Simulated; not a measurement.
Problem. Excited configurations of Hs I: one electron is placed in a higher orbital outside [Rn] 5f14 6d5 7s2. The ground configuration is [Rn] 5f14 6d6 7s2. Calculated with a radial shooting solver on a logarithmic mesh with Libxc functionals: Dirac Kohn-Sham, LDA (Slater exchange, Perdew-Wang correlation), spin-unpolarised, spherical densities, finite nucleus; open shells are shared between the two j in proportion to 2j + 1; Fermi nuclear charge, rms radius 5.97 fm (estimated from 0.836 A^(1/3) + 0.57 fm). Excitation = E - E(ground); binding = E(ion) - E, where the ion is the core of charge +1; n* = 1/sqrt(2 binding) in atomic units, and the quantum defect is n - n*. Eigenvalue and <r> are those of j = l + 1/2.

outer orbital  excitation (eV)  binding (eV)     n*  quantum defect  eigenvalue (eV)  <r> (bohr)
6f                       8.928         0.916  3.853           2.147           -0.437       17.30
7d                       8.249         1.596  2.920           4.080           -0.714       10.41
7f                       9.209         0.636  4.626           2.374           -0.369       29.17

Estimate the row for 7p.

Solution. excitation (eV) 4.707; binding (eV) 5.137; n* 1.627; quantum defect 5.373; eigenvalue (eV) -1.951; <r> (bohr) 4.690. The Delta-SCF ionisation energy is 9.845 eV (NIST Atomic Spectra Database: 7.6 eV, semi-empirical). Self-interaction in the functional shifts the binding energies and quantum defects, so they are the method's values and not measured ones. Spin polarisation and multiplet splitting are left out, so open shells lie too high by an amount that depends on their filling. Sharing an open shell by 2j + 1 raises it above the true ground level by a part of the spin-orbit splitting, which enters the differences from NIST.

Beside tabulated values, note that spin-unpolarised runs miss the spin-polarisation part of the exchange energy of open shells.

Timing: 6 timed runs behind this took 0.22 to 0.27 s of wall time each (median 0.25 s), on one thread (processor not recorded).
